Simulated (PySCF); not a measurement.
Compound: TiF4(tmeda), C₆H₁₆F₄N₂Ti (singlet state).
Bonds: Ti1–F2, Ti1–F3, Ti1–N4, Ti1–N9, Ti1–F28, Ti1–F29, N4–C5, N4–C6, N4–C7, C7–C8, C8–N9, N9–C10, N9–C11. Hydrogens: H12, H13, H14 on C5; H15, H16, H17 on C6; H18, H19 on C7; H20, H21 on C8; H22, H23, H24 on C10; H25, H26, H27 on C11.

The calculation used PySCF, PBE0-D3(BJ)/def2-SVP geometry optimisation, gas phase.

How far are the bound atoms from Ti1?

6 atoms: F28 1.758 Å, F29 1.758 Å, F2 1.803 Å, F3 1.803 Å, N4 2.339 Å, N9 2.342 Å. The nearest atom not counted as bound is C7, at 3.07 Å (others tie with it).

List the angles at Ti1.

| angle | degrees | distance of the outer atoms (Å) |
| --- | --- | --- |
| N4–Ti1–F28 | 165.3 | 4.06 |
| N9–Ti1–F29 | 165.2 | 4.07 |
| F2–Ti1–F3 | 154.6 | 3.52 |
| F28–Ti1–F29 | 107.8 | 2.84 |
| F3–Ti1–F29 | 97.7 | 2.68 |
| F2–Ti1–F28 | 97.5 | 2.68 |
| F3–Ti1–F28 | 97.4 | 2.67 |
| F2–Ti1–F29 | 97.2 | 2.67 |
| N9–Ti1–F28 | 86.9 | 2.85 |
| N4–Ti1–F29 | 86.9 | 2.85 |
| F3–Ti1–N9 | 81.4 | 2.73 |
| F2–Ti1–N4 | 81.3 | 2.73 |
| F3–Ti1–N4 | 79.1 | 2.67 |
| F2–Ti1–N9 | 79.0 | 2.67 |
| N4–Ti1–N9 | 78.5 | 2.96 |

Describe the arrangement about Ti1 in numbers.

The three widest angles are 165.3°, 165.2° and 154.6°, the others run from 78.5° to 107.8°. The Ti–F distances aren't all alike: 1.758 to 1.803 Å. Differences among atoms that C2 makes equivalent are scatter left by the optimiser.

What are the other bond lengths?

N4–C5 and 3 like bonds 1.464 Å; N4–C7, C8–N9 1.467 Å; C7–C8 1.516 Å. (A selection.)

Give some angles away from the centre.

Ti1–N4–C5 111.0°, Ti1–N4–C6 108.6°, Ti1–N4–C7 105.4°, C5–N4–C6 109.2°, C5–N4–C7 111.9°, N4–C7–C8 111.9°.

What are the rotational constants (commonest isotopes, rigid rotor)?

A = 817.9, B = 709.6, C = 566.4 MHz: an asymmetric top.

Point group: C2 (every atom within 0.08 Å of its image). Charge 0, singlet. Not checked by PBE0-D3(BJ)/def2-SVP frequencies.

Hardware: an Intel Xeon Platinum 8488C with 2 threads, no GPU, shared host. Cost: 6.0 min wall, 14 min CPU, 2.4 GiB resident at most. These figures are those of the optimisation.
